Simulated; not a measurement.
(Me2Al-mu-NCS)2 (C6H12Al2N2S2), relaxed as a singlet with RKS PBE-D4/def2-SVP, starting from the GFN2-xTB geometry. Force threshold 0.03 eV/Å.

Start:

Cartesian coordinates in Å:
```
Al -1.134 0.902 0.279
C -2.287 0.264 1.764
C -1.131 2.473 -0.936
N 0.741 0.665 0.882
C 1.418 1.265 1.682
S 2.285 2.033 2.710
Al 1.125 -0.895 -0.285
C 2.267 -0.219 -1.762
C 1.170 -2.489 0.898
N -0.762 -0.683 -0.860
C -1.453 -1.305 -1.631
S -2.340 -2.101 -2.620
H -2.305 0.955 2.612
H -3.330 0.132 1.458
H -1.954 -0.704 2.159
H -2.019 2.517 -1.574
H -1.100 3.423 -0.394
H -0.264 2.471 -1.608
H 2.537 -1.005 -2.474
H 1.781 0.574 -2.344
H 3.212 0.200 -1.401
H 2.116 -2.579 1.443
H 0.377 -2.469 1.656
H 1.048 -3.426 0.346
```

```csv
step,energy (eV),largest force component (eV/Å),SCF passes
1,-44221.0813,1.480,24
2,-44221.2710,0.515,22
3,-44221.2942,0.223,22
4,-44221.2992,0.071,22
5,-44221.3009,0.045,22
6,-44221.3014,0.024,22
7,-44221.3015,0.018,22
8,-44221.3016,0.028,22
```

Force components are those of the run's own axes.

End:

```xyz
24

Al   -1.144    0.902    0.276
C    -2.360    0.385    1.726
C    -1.270    2.501   -0.854
N     0.750    0.676    0.888
C     1.438    1.295    1.697
S     2.319    2.087    2.734
Al    1.141   -0.906   -0.278
C     2.341   -0.355   -1.728
C     1.299   -2.512    0.838
N    -0.760   -0.693   -0.874
C    -1.453   -1.323   -1.669
S    -2.342   -2.131   -2.688
H    -2.397    1.162    2.519
H    -3.398    0.254    1.353
H    -2.056   -0.567    2.207
H    -2.228    2.524   -1.414
H    -1.227    3.430   -0.247
H    -0.448    2.551   -1.598
H     2.382   -1.122   -2.532
H     2.021    0.601   -2.194
H     3.382   -0.215   -1.361
H     2.266   -2.531    1.386
H     0.488   -2.578    1.592
H     1.259   -3.435    0.222
```

By distances, no bond broke or formed. The bond that changes most is C5–S6, from 1.55 to 1.57 Å (atoms count from 1).

The force fell under the threshold at step 6, but the optimiser went on. No frequencies were taken in this run, so the end may be a saddle point.

Hardware: 2 threads of AMD EPYC 7R13 on a shared host and a share (18 GiB) of an NVIDIA H100 80GB HBM3. Wall time 18 s, peak host memory 0.89 GiB.
